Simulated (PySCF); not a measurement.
Method: PBE-D3(BJ)/def2-TZVP // PBE-D3(BJ)/def2-SVP run with PySCF. All species are isolated molecules in the gas phase. One relaxed conformer stands for a flexible species; it need not be the lowest. 

Reference species: [Zr(NH2)4] (neutral, multiplicity 1).

The charge on the central atom (Mulliken) comes out as 1.51 e and the coordination number is 4.

Changed species: [Zr(OCH3)4] (4 of 4 NH2 replaced by OCH3; the reference has 0 of 4 NH2 replaced by OCH3).

Task: What does the change do to the charge on the central atom (Mulliken) and coordination number?

Result: the charge on the central atom (Mulliken) stays essentially unchanged; the coordination number hardly moves.
